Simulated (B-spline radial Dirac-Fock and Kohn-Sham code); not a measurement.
## How the binding energies of Fm⁴⁺ add up

System: Fm⁴⁺, configuration 1s2 2s2 2p6 3s2 3p6 3d10 4s2 4p6 4d10 4f14 5s2 5p6 5d10 5f10 6s2 6p6; nuclear rms radius 5.8852 fm (A = 257).

These are calculated numbers from a B-spline atomic structure program; the model is Dirac-Fock (average of configuration) total-energy differences with a finite nucleus, the Breit interaction including its frequency dependence, and self-energy and vacuum-polarisation corrections. Correlation energy is missing from these numbers. Energies are counted from the vacuum level.

All terms are in eV, carry their sign (relaxation lowers the binding energy) and add up to the binding energy; ⟨r⟩ is the mean radius of the orbital in the initial state.

| subshell | −ε (Koopmans) | relaxation | Breit | self-energy | vacuum polarisation | binding energy | ⟨r⟩ (bohr) |
| --- | --- | --- | --- | --- | --- | --- | --- |
| K | 143080.3 | -113.31 | -645.24 | -483.80 | 137.63 | 141975.6 | 0.012 |
| L1 | 27853.8 | -67.83 | -83.86 | -84.07 | 23.44 | 27641.5 | 0.049 |
| L2 | 26918.9 | -74.36 | -139.10 | -11.24 | 3.77 | 26697.9 | 0.040 |
| L3 | 21067.1 | -66.35 | -68.81 | -7.85 | -0.65 | 20923.4 | 0.051 |
| M1 | 7342.9 | -39.08 | -17.22 | -19.76 | 5.57 | 7272.4 | 0.129 |
| M2 | 6914.7 | -40.94 | -28.88 | -3.19 | 1.00 | 6842.7 | 0.121 |
| M3 | 5525.0 | -36.51 | -13.35 | -2.17 | -0.21 | 5472.8 | 0.141 |
| M4 | 4864.1 | -40.58 | -12.35 | 1.14 | -0.23 | 4812.1 | 0.121 |
| M5 | 4598.9 | -39.20 | -8.21 | 0.49 | -0.21 | 4551.8 | 0.127 |
| N1 | 2043.2 | -19.02 | -4.17 | -5.43 | 1.54 | 2016.1 | 0.279 |
| N2 | 1843.6 | -19.30 | -7.11 | -0.78 | 0.27 | 1816.7 | 0.276 |
| N3 | 1462.0 | -16.96 | -2.79 | -0.52 | -0.07 | 1441.7 | 0.314 |
| N4 | 1148.2 | -17.44 | -2.23 | 0.35 | -0.07 | 1128.8 | 0.308 |
| N5 | 1080.1 | -16.79 | -1.19 | 0.18 | -0.07 | 1062.2 | 0.318 |
| N6 | 666.6 | -18.09 | -0.22 | 0.33 | -0.06 | 648.6 | 0.302 |
| N7 | 647.9 | -17.71 | 0.25 | 0.26 | -0.05 | 630.7 | 0.307 |
| O1 | 524.0 | -7.92 | -1.00 | -1.44 | 0.41 | 514.0 | 0.571 |
| O2 | 439.5 | -7.61 | -1.67 | -0.17 | 0.06 | 430.1 | 0.589 |
| O3 | 341.3 | -6.25 | -0.54 | -0.10 | -0.02 | 334.4 | 0.666 |
| O4 | 215.0 | -5.43 | -0.31 | 0.10 | -0.02 | 209.4 | 0.729 |
| O5 | 200.0 | -5.05 | -0.09 | 0.06 | -0.02 | 194.9 | 0.756 |
| O6,7 | 59.97 | -2.94 | 0.13 | 0.05 | -0.01 | 57.20 | 1.026 |
| P1 | 117.2 | -1.40 | -0.20 | -0.31 | 0.09 | 115.4 | 1.242 |
| P2 | 88.42 | -1.21 | -0.29 | -0.03 | 0.01 | 86.91 | 1.349 |
| P3 | 70.06 | -0.74 | -0.07 | -0.01 | -0.01 | 69.23 | 1.567 |

For the deepest level, K (1s), the Breit terms make up -0.454 % of the binding energy, QED -0.244 % and orbital relaxation -0.080 %.

Going to the tabulated ground configuration of the next ion removes an electron from O6,7 (5f), computed at 57.20 eV. NIST lists 55 ± 1.9 eV as the ionisation energy of this species (theoretical), -2.20 eV from the computed value. Where a p, d or f shell is open in either ion the computed value averages over both j values and all terms, while the table refers to the lowest levels; that difference holds spin-orbit splitting (largest in heavy or highly charged ions), term energies where several electrons share open shells, and correlation, and it can reach 10 % or more.
